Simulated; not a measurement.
Valence configurations of Fm3+ (all share [Rn]). Calculated with a radial shooting solver on a logarithmic mesh with Libxc functionals: Dirac Kohn-Sham, PBE, spin-unpolarised, spherical densities, point nucleus; open shells fill j = l - 1/2 first. Energies are relative to 5f11; eigenvalues in eV.

valence	E (eV)	e(5f5/2)	e(5f7/2)	e(6d3/2)	e(7p1/2)	e(7s1/2)
5f11	0.000	-35.522	-33.444	-	-	-
5f10 6d1	10.735	-40.158	-37.983	-25.774	-	-
5f10 7s1	11.185	-42.355	-40.171	-	-	-26.578
5f10 7p1	16.929	-43.327	-41.140	-	-21.379	-
5f9 6d1 7p1	31.629	-48.158	-45.874	-29.604	-22.011	-
5f9 7p2	39.648	-51.420	-49.123	-	-23.380	-
5f8 7s1 7p2	61.902	-58.834	-56.430	-	-24.783	-31.405

NIST lists [Rn] 5f11 as the ground configuration; this level of theory agrees among the configurations tried. The energies are those of spherical spin-averaged densities, not of single terms.

Timing: 7 timed runs behind this needed 0.23 to 0.26 s of wall time each (median 0.24 s), on one thread (processor not recorded).
